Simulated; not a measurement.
Calculated with an electronic-structure code (gas phase, PBE0-D4/def2-TZVP geometries, no zero-point term in ΔE). CCSD(T)/CBS is the MP2 limit (def2-TZVPP, def2-QZVPP) plus CCSD(T) − MP2 in def2-TZVPP, frozen cores. DFT in def2-TZVPP. For Ge outer-core shells are correlated without core-valence functions, which leaves a few kJ/mol of doubt a bond. Scalar relativity is left out up to krypton. Each species was taken in one conformer, which may not be the lowest.

Reaction (redistribution): `N[SiH](F)[SiH2]O` + `C[SiH](N)[GeH2][NH2]` → `C[Si@H](N)[Si@@H](N)F` + `[NH2][GeH2][SiH2]O`

`N[SiH](F)[SiH2]O`:

Cartesian coordinates in Å:
```
N 0.548 -1.594 0.557
Si 0.904 0.077 0.597
F 2.402 0.445 0.136
Si -0.629 1.108 -0.848
O -2.162 0.725 -0.353
H 0.494 -2.094 -0.316
H 0.836 -2.204 1.306
H 0.801 0.477 2.023
H -0.540 2.589 -0.842
H -0.372 0.635 -2.242
H -2.283 -0.165 -0.016
```

`C[SiH](N)[GeH2][NH2]`:

Cartesian coordinates in Å:
```
C -1.035 -1.764 -1.042
Si 0.434 -0.838 -0.350
N 0.525 -1.004 1.362
Ge 0.259 1.536 -0.570
N 0.254 2.136 1.195
H -1.968 -1.408 -0.600
H -1.093 -1.638 -2.126
H -0.947 -2.835 -0.836
H 1.642 -1.321 -1.092
H 0.900 -0.223 1.880
H 0.746 -1.884 1.800
H -0.989 2.003 -1.366
H 1.484 2.212 -1.217
H 0.385 3.135 1.278
H -0.598 1.894 1.685
```

`C[Si@H](N)[Si@@H](N)F`:

```xyz
15

C     0.675   -0.195   -1.932
Si   -0.504   -0.669   -0.561
N    -1.753    0.536   -0.489
Si    0.528   -0.537    1.539
N     0.892    1.111    1.756
F    -0.491   -1.127    2.648
H     1.482   -0.927   -2.015
H     0.160   -0.161   -2.897
H     1.117    0.785   -1.741
H    -0.994   -2.059   -0.830
H    -2.189    0.826   -1.352
H    -2.454    0.452    0.232
H     1.784   -1.307    1.741
H     0.258    1.815    1.413
H     1.489    1.456    2.489
```

`[NH2][GeH2][SiH2]O`:

Cartesian coordinates in Å:
```
N -0.168 1.610 -0.040
Ge 0.917 0.222 0.622
Si -0.370 -1.582 -0.285
O -1.433 -0.723 -1.200
H -0.755 2.029 0.669
H 0.359 2.354 -0.478
H 2.312 0.428 0.001
H 1.044 0.328 2.156
H -1.066 -2.383 0.759
H 0.434 -2.517 -1.116
H -1.275 0.235 -1.087
```

```
         level  ΔE (kJ/mol)  difference from CCSD(T)/CBS
        PBE-D4         -9.7                         -4.8
       PBE0-D4         -7.7                         -2.8
       ωB97M-V         -6.8                         -1.9
        B2PLYP         -4.9                          0.0
        r2SCAN         -6.7                         -1.8
          PBE0         -6.7                         -1.8
 HF/def2-QZVPP          4.1                          9.0
MP2/def2-QZVPP         -4.6                          0.3
  HF/CBS(def2)          4.1                          9.0
CCSD/CBS(def2)         -3.2                          1.7
   CCSD(T)/CBS         -4.9                            0
```

Largest T1 diagnostic among the species: 0.012.

In def2-TZVPP, CCSD(T) changes the Hartree–Fock value by −8.2 kJ/mol (the triples alone add −1.7 kJ/mol) and MP2 changes it by −8.3 kJ/mol.

CCSD(T)/CBS has its own doubt, a few kJ/mol and more with outer-core shells, so smaller differences from it don't rank the levels.

Wall-clock times of runs on species here (11 to 15 atoms): PBE-D4/def2-TZVPP single point (4 runs), 2.1 to 3.6 s each on 2 to 4 threads, plus one NVIDIA H100 GPU for 2 of the runs; PBE0-D4/def2-TZVPP single point (4 runs), 2 to 3.6 s each on 2 to 4 threads, plus one NVIDIA H100 GPU for 2 of the runs; B97M-V/def2-TZVPP single point, 11 s on 4 threads; MP2/def2-QZVPP single point (4 runs), 4.2 to 26 s each on 2 to 4 threads, plus one NVIDIA H100 GPU for 2 of the runs; PBE0-D4/def2-TZVP relaxation (4 runs), 33 to 73 s each on 2 to 4 threads, plus one NVIDIA H100 GPU for 2 of the runs; PBE0-D4/def2-TZVP vibrational analysis, 2.5 min on 4 threads. They ran on various AMD EPYC, Arm Neoverse and Intel Xeon processors (where recorded). Some hosts and some GPUs were shared, so the times are rough. The program was a development build.
